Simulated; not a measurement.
Energy profile

The step: CH₅FSi ([CH3][SiH2][F]) + NH₃ → CH₇NSi ([CH3][SiH2][NH2]) + HF; bonds formed: Si1–N7, F2–H6; bonds broken: Si1–F2, H6–N7 (atoms numbered as in the saddle structure below).

```xyz
12
angstrom
Si -0.5294 -0.4006 0.1636
F 0.1477 -2.4193 0.3822
H -1.3203 -1.0169 -0.9220
H -0.8651 -0.5917 1.5899
C -0.7880 1.4532 -0.1044
H 1.1365 -1.6561 0.0733
N 1.3073 -0.5391 -0.1444
H -1.8449 1.6972 0.0466
H -0.2141 2.0639 0.5999
H -0.5276 1.7706 -1.1192
H 1.6049 -0.3130 -1.0854
H 1.8930 -0.0483 0.5197
```

Electronic energies by CCSD(T) at an estimated basis limit (MP2 extrapolated from triple and quadruple zeta, plus CCSD(T) − MP2 in triple zeta), on PBE0-D4/def2-TZVP structures; CH8FNSi, closed shell; no counterpoise correction. Program: an electronic-structure code. Basis: def2-TZVPP and def2-QZVPP. Cores are frozen in the correlated methods. Extrapolation: Hartree–Fock as exp(−7.88 √X), correlation as X^−2.97.

**Question.** Give the profile in kcal/mol, counted from the separated reactants. (An estimate is asked for; the value comes from the calculation.)

**Answer.** Computed:
| point | kcal/mol |
| --- | --- |
| separated: CH5FSi (linked as [CH3][SiH2][F]; Si1, F2, H3, H4, C5, H8, H9, H10; singlet) + NH3 (H6, N7, H11, H12; singlet) | 0.00 |
| start structure | -3.33 |
| saddle | 31.03 |
| end structure | 11.49 |
| separated: CH7NSi (linked as [CH3][SiH2][NH2]; Si1, H3, H4, C5, N7, H8, H9, H10, H11, H12; singlet) + HF (F2, H6; singlet) | 21.66 |

The T1 diagnostic stays at or below 0.012.

The step is the kind of exchange with an N–H group that builds nitride films in atomic layer and chemical vapour deposition.

For scale, one of the runs: CCSD(T)/def2-TZVPP, 247 basis functions, launched by `dft run in.yaml --threads 4 --pin off --events-out ev --progress --plain --max-ram 9574MiB`. The run took 3.7 min on 4 CPU threads of an AMD EPYC (shared host), with 5.2 GiB of host memory at its peak.
